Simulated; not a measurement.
PBE against B3LYP (VWN5) for C2H7OSi (SMILES C[SiH](C)[O]), multiplicity 2. Each level is taken at its own relaxed geometries (where no basis is named, def2-TZVP; DFT functionals carry a dispersion term only where D3 is named).

The structure compared is the lowest at B3LYP (VWN5) among those that both levels reach and that pass the checks made (modes over 15 cm⁻¹, clear bonding, no singlet with degenerate open orbitals and, where defined, T1 under 0.022 for singlets or 0.03 for open shells and <S²> within 0.1 of the pure value). Its geometry at B3LYP (VWN5):

```xyz
11

C     -1.4355    -0.6819     0.0802
Si    -0.1451     0.6705    -0.1998
C      1.6043     0.0612     0.0640
O     -0.5987     1.8020     0.9288
H     -1.2445    -1.4809    -0.6420
H     -1.3618    -1.0904     1.0883
H     -2.4440    -0.3004    -0.0774
H     -0.2801     1.2124    -1.5783
H      1.7232    -0.3889     1.0516
H      2.3187     0.8827    -0.0237
H      1.8634    -0.6860    -0.6915
```
Charge 0, spin multiplicity 2.

At PBE another end ([CH2][Si@@H](C)O; C1) lies 12.1 kcal/mol lower; it is left out because the other level gives no like end that passes the checks.

| quantity | PBE | B3LYP (VWN5) | PBE − B3LYP (VWN5) |
|---|---|---|---|
| mean C–H bond (Å) | 1.099 | 1.092 | +0.007 |
| mean C–Si bond (Å) | 1.899 | 1.881 | +0.018 |
| mean O–Si bond (Å) | 1.643 | 1.661 | -0.018 |
| mean Si–H bond (Å) | 1.504 | 1.487 | +0.017 |
| highest mode (cm⁻¹) | 3107 | 3132 | -25 |
| harmonic zero-point energy (kcal/mol) | 50.98 | 52.52 | -1.54 |

The ab initio and DFT runs are unrestricted. Only some starts were tried; other isomers or loose complexes may lie lower. Modes are matched by rank, not by symmetry. 

B3LYP (VWN5) is itself an approximate functional, so these are differences between two approximations. Differences are taken before rounding.
Like structures have the same bonds, angles within 12° and torsions within 30°; open shells and d-metal species must also agree within 0.045 Å and 12 % in the top mode, and such a diatomic may not be both longer by over 0.015 Å and stiffer by over 3 % at one level, to screen out the grossest mismatches of electronic state.
Bonds are judged by distance (1.2 times the sum of covalent radii, 1.32 for bridging hydrogen, 1.5 where pieces are held stiffly; atoms across a flat four-ring of two O, N, S or halogen bridges, and doubly bridged s-block atoms, are not joined).
